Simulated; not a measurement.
Values are calculated unless marked as measured or tabulated.
Md39+, 62 electrons, occupied as [Kr] 4d10 4f14 5s2 (the NIST ground configuration). Level of theory: scalar-relativistic Kohn-Sham, PBE, spin-unpolarised, spherical densities, point nucleus (a radial shooting solver on a logarithmic mesh with Libxc functionals).

Local quantities along the radius. ELF = 1/(1 + alpha^2) is the electron localisation function; alpha = (tau - tau_W)/tau_unif compares the Pauli kinetic energy density with that of the uniform gas; r v_xc is r times the local exchange-correlation potential (hartree bohr). tau is taken from the large components.

r (bohr),ELF,alpha,r v_xc
0.0006419,1.000,0.01466,-0.1601
0.0007295,1.000,0.01565,-0.1673
0.0008291,1.000,0.01679,-0.1755
0.0009424,1.000,0.01811,-0.1848
0.001071,1.000,0.01965,-0.1953
0.001217,1.000,0.02147,-0.2070
0.001384,0.999,0.02363,-0.2201
0.001572,0.999,0.02622,-0.2346
0.001787,0.999,0.02938,-0.2503
0.002031,0.999,0.03327,-0.2674
0.002309,0.999,0.03812,-0.2856
0.002624,0.998,0.04426,-0.3049
0.002982,0.997,0.05214,-0.3251
0.003389,0.996,0.06243,-0.3461
0.003852,0.994,0.07610,-0.3674
0.004378,0.991,0.09458,-0.3887
0.004976,0.986,0.1201,-0.4096
0.005656,0.976,0.1558,-0.4296
0.006428,0.959,0.2068,-0.4483
0.007306,0.927,0.2803,-0.4651
0.008303,0.870,0.3867,-0.4797
0.009437,0.776,0.5379,-0.4920
0.01073,0.644,0.7429,-0.5023
0.01219,0.503,0.9933,-0.5111
0.01385,0.393,1.242,-0.5195
0.01575,0.338,1.401,-0.5317
0.0179,0.341,1.389,-0.5564
0.02034,0.402,1.220,-0.6009
0.02312,0.507,0.9870,-0.6616
0.02628,0.621,0.7810,-0.7276
0.02963,0.703,0.6495,-0.7855
0.03367,0.748,0.5812,-0.8366
0.03827,0.743,0.5882,-0.8725
0.04349,0.682,0.6822,-0.8910
0.04943,0.563,0.8815,-0.8936
0.05618,0.426,1.161,-0.8884
0.06386,0.350,1.363,-0.8947
0.07258,0.375,1.290,-0.9456
0.08249,0.490,1.020,-1.044
0.09375,0.622,0.7792,-1.148
0.1066,0.695,0.6625,-1.220
0.1211,0.682,0.6830,-1.245
0.1376,0.571,0.8665,-1.224
0.1564,0.406,1.210,-1.177
0.1778,0.326,1.439,-1.160
0.2021,0.397,1.233,-1.250
0.2297,0.559,0.8884,-1.382
0.261,0.680,0.6865,-1.480
0.2967,0.717,0.6285,-1.505
0.3372,0.685,0.6780,-1.450
0.3832,0.592,0.8300,-1.328
0.4356,0.456,1.092,-1.164
0.495,0.326,1.437,-0.9871
0.5626,0.239,1.782,-0.8156
0.6395,0.189,2.070,-0.6701
0.7268,0.149,2.386,-0.5909
0.826,0.101,2.977,-0.5280
0.9388,0.050,4.355,-0.3966
1.067,0.016,7.926,-0.2427
1.213,0.003,18.75,-0.1252
1.378,0.000,59.77,-0.05503

On this mesh the ELF has minima near r = 0.016, 0.064, 0.18 bohr, which separate the shells, and maxima near 0.034 (0.75), 0.11 (0.69), 0.30 (0.72).

Time and hardware: the calculation behind this took 0.13 s on one thread of Arm Neoverse V2. The host was shared, so the time is rough.
